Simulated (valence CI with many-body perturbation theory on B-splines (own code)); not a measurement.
**Fl101+: calculated level list**

Calculated by relativistic CI+MBPT: three valence electrons over a frozen Dirac-Fock core [Ne], a basis of 11 s, 11 p, 10 d, 8 f, 5 g, 2 h functions for each j, with the one-electron correlation potential Σ1 (screened to all orders), the two-electron term Σ2, the three-electron term Σ3, Breit, model QED; selected single and double excitations, second order for the rest, scaled by the run's own slope (own B-spline code, finite nucleus).

No measured spectrum was set against this ion. As an estimate, large intervals hold to a few tenths of a per cent, small ones and those within an open d or f shell to about a per cent. The start configuration was taken from a lighter ion of the sequence.

Levels 1 to 45 of 167, with energies above the lowest level, (3s^2 3p1/2) J=1/2. "Leading %" is the weight of the configuration and term that name the level; weights of strongly mixed levels are sums over their largest components and can fall short, so below about 35 % the name and the second component can differ from the true leading terms, or belong to a minority configuration. In the jj column 3d3/2^4 stands for four electrons in 3d with j = 3/2.

| No. | Configuration | Term | J | E (eV) | Leading % | Second component | Leading jj |
| --- | --- | --- | --- | --- | --- | --- | --- |
| 1 | 3s2 3p | 2P° | 1/2 | 0.0 | 100 |  | 3s^2 3p1/2 (100 %) |
| 2 | 3s 3p2 | 4P | 1/2 | 329.8 | 46 | 33 % 3s 3p2 2S | 3s 3p1/2^2 (100 %) |
| 3 | 3s2 3p | 2P° | 3/2 | 3356.7 | 99 |  | 3s^2 3p3/2 (99 %) |
| 4 | 3s 3p2 | 4P | 3/2 | 3626.0 | 84 | 12 % 3s 3p2 2D | 3s 3p1/2 3p3/2 (98 %) |
| 5 | 3s 3p2 | 2D | 5/2 | 3658.7 | 66 | 34 % 3s 3p2 4P | 3s 3p1/2 3p3/2 (100 %) |
| 6 | 3s 3p2 | 2D | 3/2 | 3685.2 | 36 | 30 % 3s 3p2 2P | 3s 3p1/2 3p3/2 (70 %) |
| 7 | 3s 3p2 | 2P | 1/2 | 3711.7 | 67 | 33 % 3s 3p2 4P | 3s 3p1/2 3p3/2 (100 %) |
| 8 | 3s2 3d | 2D | 3/2 | 3775.2 | 68 | 20 % 3s 3p2 2D | 3s^2 3d3/2 (68 %) |
| 9 | 3s 3p 3d | 4F° | 3/2 | 3985.6 | 65 | 17 % 3s 3p 3d 2D° | 3s 3p1/2 3d3/2 (91 %) |
| 10 | 3s 3p 3d | 2F° | 5/2 | 4022.6 | 39 | 36 % 3s 3p 3d 4F° | 3s 3p1/2 3d3/2 (100 %) |
| 11 | 3p3 | 2P° | 3/2 | 4022.6 | 32 | 18 % 3p3 2D° | 3p1/2^2 3p3/2 (65 %) |
| 12 | 3s 3p 3d | 4D° | 1/2 | 4077.9 | 51 | 43 % 3s 3p 3d 2P° | 3s 3p1/2 3d3/2 (100 %) |
| 13 | 3s 3p 3d | 2P° | 3/2 | 4103.1 | 23 | 21 % 3s 3p 3d 4D° | 3s 3p1/2 3d3/2 (74 %) |
| 14 | 3s2 3d | 2D | 5/2 | 4343.2 | 99 |  | 3s^2 3d5/2 (99 %) |
| 15 | 3p2 3d | 2D | 3/2 | 4384.7 | 44 | 32 % 3p2 3d 4F | 3p1/2^2 3d3/2 (99 %) |
| 16 | 3s 3p 3d | 4P° | 5/2 | 4618.3 | 38 | 32 % 3s 3p 3d 4D° | 3s 3p1/2 3d5/2 (100 %) |
| 17 | 3s 3p 3d | 2F° | 7/2 | 4646.6 | 42 | 35 % 3s 3p 3d 4F° | 3s 3p1/2 3d5/2 (100 %) |
| 18 | 3s 3p 3d | 2F° | 5/2 | 4666.2 | 49 | 25 % 3s 3p 3d 2D° | 3s 3p1/2 3d5/2 (100 %) |
| 19 | 3s 3p 3d | 2P° | 3/2 | 4670.1 | 40 | 30 % 3s 3p 3d 2D° | 3s 3p1/2 3d5/2 (99 %) |
| 20 | 3p2 3d | 2D | 5/2 | 5011.1 | 37 | 18 % 3p2 3d 4D | 3p1/2^2 3d5/2 (99 %) |
| 21 | 3s 3p2 | 4P | 5/2 | 7003.0 | 66 | 34 % 3s 3p2 2D | 3s 3p3/2^2 (100 %) |
| 22 | 3s 3p2 | 2S | 1/2 | 7069.7 | 67 | 21 % 3s 3p2 4P | 3s 3p3/2^2 (100 %) |
| 23 | 3s 3p2 | 2P | 3/2 | 7081.4 | 56 | 33 % 3s 3p2 2D | 3s 3p3/2^2 (100 %) |
| 24 | 3p3 | 2D° | 5/2 | 7342.2 | 49 | 20 % 3s 3p 3d 4D° | 3s 3p3/2 3d3/2 (50 %) |
| 25 | 3p3 | 4S° | 3/2 | 7360.2 | 41 | 33 % 3p3 2D° | 3p1/2 3p3/2^2 (74 %) |
| 26 | 3s 3p 3d | 4P° | 1/2 | 7383.6 | 67 | 20 % 3p3 2P° | 3s 3p3/2 3d3/2 (80 %) |
| 27 | 3s 3p 3d | 4D° | 3/2 | 7387.0 | 38 | 22 % 3s 3p 3d 4P° | 3s 3p3/2 3d3/2 (82 %) |
| 28 | 3p3 | 2P° | 1/2 | 7394.1 | 54 | 16 % 3s 3p 3d 4D° | 3p1/2 3p3/2^2 (54 %) |
| 29 | 3s 3p 3d | 2F° | 7/2 | 7396.6 | 49 | 42 % 3s 3p 3d 4F° | 3s 3p3/2 3d3/2 (100 %) |
| 30 | 3p3 | 2D° | 5/2 | 7403.4 | 31 | 25 % 3s 3p 3d 4F° | 3s 3p3/2 3d3/2 (68 %) |
| 31 | 3s 3p 3d | 2D° | 3/2 | 7453.3 | 53 | 16 % 3s 3p 3d 4P° | 3s 3p3/2 3d3/2 (92 %) |
| 32 | 3s 3p 3d | 2F° | 5/2 | 7469.6 | 49 | 19 % 3p3 2D° | 3s 3p3/2 3d3/2 (81 %) |
| 33 | 3s 3p 3d | 2P° | 1/2 | 7486.6 | 50 | 25 % 3p3 2P° | 3s 3p3/2 3d3/2 (74 %) |
| 34 | 3p2 3d | 2F | 5/2 | 7685.9 | 44 | 33 % 3p2 3d 4F | 3p1/2 3p3/2 3d3/2 (88 %) |
| 35 | 3p2 3d | 4F | 3/2 | 7702.4 | 41 | 25 % 3p2 3d 4D | 3p1/2 3p3/2 3d3/2 (97 %) |
| 36 | 3p2 3d | 4D | 1/2 | 7709.0 | 80 | 16 % 3p2 3d 2P | 3p1/2 3p3/2 3d3/2 (100 %) |
| 37 | 3p2 3d | 2G | 7/2 | 7716.4 | 58 | 24 % 3p2 3d 2F | 3p1/2 3p3/2 3d3/2 (100 %) |
| 38 | 3s 3d2 | 4F | 3/2 | 7754.9 | 32 | 17 % 3p2 3d 2D | 3p1/2 3p3/2 3d3/2 (52 %) |
| 39 | 3p2 3d | 2D | 5/2 | 7758.8 | 26 | 24 % 3p2 3d 4F | 3p1/2 3p3/2 3d3/2 (76 %) |
| 40 | 3p2 3d | 2P | 1/2 | 7766.7 | 27 | 26 % 3p2 3d 4P | 3p1/2 3p3/2 3d3/2 (75 %) |
| 41 | 3s 3d2 | 4F | 3/2 | 7798.3 | 37 | 22 % 3p2 3d 2D | 3p1/2 3p3/2 3d3/2 (51 %) |
| 42 | 3s 3d2 | 4F | 5/2 | 7824.6 | 24 | 19 % 3s 3d2 2F | 3s 3d3/2^2 (64 %) |
| 43 | 3s 3d2 | 4P | 1/2 | 7856.6 | 36 | 28 % 3s 3d2 2S | 3s 3d3/2^2 (74 %) |
| 44 | 3s 3p 3d | 4F° | 9/2 | 7941.2 | 100 |  | 3s 3p3/2 3d5/2 (100 %) |
| 45 | 3s 3p 3d | 2D° | 5/2 | 7979.5 | 44 | 39 % 3s 3p 3d 4P° | 3s 3p3/2 3d5/2 (100 %) |

The ionisation energy to 3s2 1S_0 of the next ion comes out as 20617 eV. All 167 levels together are meant to be complete up to 12553.9 eV.

Time and hardware: the calculation behind this took 77 s (wall time) on one thread of Arm Neoverse V1. The host was shared with other jobs.
